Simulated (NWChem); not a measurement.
|  | SMILES | formula | geometry optimised at |
|---|---|---|---|
| A | [SH][GeH3] | GeH4S | PBE0/def2-SVP |
| B | [Br][Al]([Cl])[Cl] | AlBrCl2 | PBE0/def2-SVP |
| C | [SiH3][O][GeH3] | GeSiH6O | PBE0/def2-SVP |
| D | [SH][TiH3] | TiH4S | PBE0/def2-SVP |

Q: Rank by vertical ionisation energy (ΔSCF), lowest first, as NWChem gives it at PBE/def2-SVP.

A: A (9.44 eV), C (9.96 eV), D (10.20 eV), B (10.47 eV)
